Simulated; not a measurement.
Charge is removed step by step from the 4s down level of Hs, starting from [Ar] 3d10 4s(up 1, down 1) 4p6 4d10 4f14 5s2 5p6 5d10 5f14 6s2 6p6 6d6 7s2. Calculated with a radial shooting solver on a logarithmic mesh with Libxc functionals: scalar-relativistic Kohn-Sham, r2SCAN, spin-polarised, spherical densities, finite nucleus; open shells are filled with parallel spins first (spin-orbit coupling, left out, can overturn this in heavy ions); meta-GGA in the generalised Kohn-Sham scheme; Fermi nuclear charge, rms radius 5.97 fm (estimated from 0.836 A^(1/3) + 0.57 fm).

[
 {"removed (e)": "0", "E - E(0) (eV)": "0.000", "eigenvalue (eV)": "-2596.1", "E minus straight line (eV)": "0.000"},
 {"removed (e)": "0.125", "E - E(0) (eV)": "324.14", "eigenvalue (eV)": "-2601.8", "E minus straight line (eV)": "-2.495"},
 {"removed (e)": "0.25", "E - E(0) (eV)": "648.97", "eigenvalue (eV)": "-2607.4", "E minus straight line (eV)": "-4.285"},
 {"removed (e)": "0.375", "E - E(0) (eV)": "974.52", "eigenvalue (eV)": "-2613.1", "E minus straight line (eV)": "-5.367"},
 {"removed (e)": "0.5", "E - E(0) (eV)": "1300.8", "eigenvalue (eV)": "-2618.8", "E minus straight line (eV)": "-5.736"},
 {"removed (e)": "0.625", "E - E(0) (eV)": "1627.8", "eigenvalue (eV)": "-2624.6", "E minus straight line (eV)": "-5.387"},
 {"removed (e)": "0.75", "E - E(0) (eV)": "1955.5", "eigenvalue (eV)": "-2630.3", "E minus straight line (eV)": "-4.318"},
 {"removed (e)": "0.875", "E - E(0) (eV)": "2283.9", "eigenvalue (eV)": "-2636.1", "E minus straight line (eV)": "-2.523"},
 {"removed (e)": "1", "E - E(0) (eV)": "2613.0", "eigenvalue (eV)": "-2642.0", "E minus straight line (eV)": "0.000"}
]

Removing the whole electron costs 2613.0 eV by Delta-SCF, against 2596.1 eV from minus the eigenvalue at the starting occupation. Slater's transition state (half an electron removed) gives 2618.8 eV. Integrating minus the eigenvalue over the occupation (Janak's theorem) gives 2618.9 eV. In this scalar-relativistic scheme the density is built from large components alone, so the theorem holds only approximately. The mean slope of the eigenvalue, de/dn, is 45.8 eV per electron.

Time and hardware: 9 timed runs behind this took 0.49 to 0.69 s of wall time each (median 0.56 s), on one thread (processor not recorded).
